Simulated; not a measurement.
Results of a calculation; reference values are marked as such.
Trend from Rf2+ to Hs2+: ionisation energy by Delta-SCF between NIST ground configurations, and size. Level of theory: scalar-relativistic Kohn-Sham, BLYP, spin-unpolarised, spherical densities, point nucleus (a radial shooting solver on a logarithmic mesh with Libxc functionals).

[
 {"species": "Rf2+", "configuration": "[Rn] 5f14 7s2", "IE (eV)": "24.238", "NIST (eV)": "23.84", "kind": "theory", "-e(HOMO) (eV)": "20.363 (7s)", "outermost": "7s", "<r> outermost (bohr)": "2.82"},
 {"species": "Db2+", "configuration": "[Rn] 5f14 6d2 7s1", "IE (eV)": "24.695", "NIST (eV)": "23", "kind": "theory", "-e(HOMO) (eV)": "18.579 (6d)", "outermost": "7s", "<r> outermost (bohr)": "2.76"},
 {"species": "Sg2+", "configuration": "[Rn] 5f14 6d3 7s1", "IE (eV)": "25.908", "NIST (eV)": "25.8", "kind": "semi-emp.", "-e(HOMO) (eV)": "20.043 (6d)", "outermost": "7s", "<r> outermost (bohr)": "2.66"},
 {"species": "Bh2+", "configuration": "[Rn] 5f14 6d4 7s1", "IE (eV)": "27.083", "NIST (eV)": "26.7", "kind": "semi-emp.", "-e(HOMO) (eV)": "21.473 (6d)", "outermost": "7s", "<r> outermost (bohr)": "2.58"},
 {"species": "Hs2+", "configuration": "[Rn] 5f14 6d5 7s1", "IE (eV)": "28.294", "NIST (eV)": "29.3", "kind": "semi-emp.", "-e(HOMO) (eV)": "22.877 (6d)", "outermost": "7s", "<r> outermost (bohr)": "2.50"}
]

Reference values: NIST Atomic Spectra Database (exp. = measured, semi-emp. = semi-empirical, theory = theoretical value adopted there). Spin polarisation and multiplet splitting are left out, so open shells lie too high by an amount that depends on their filling. Spin-orbit splitting is averaged out at the scalar-relativistic level.

Beside tabulated values, note that spin-unpolarised runs miss the spin-polarisation part of the exchange energy of open shells, and scalar-relativistic runs lack spin-orbit coupling.

Cost: 10 timed runs behind this took 0.26 to 0.28 s of wall time each (median 0.28 s), on one thread (processor not recorded).
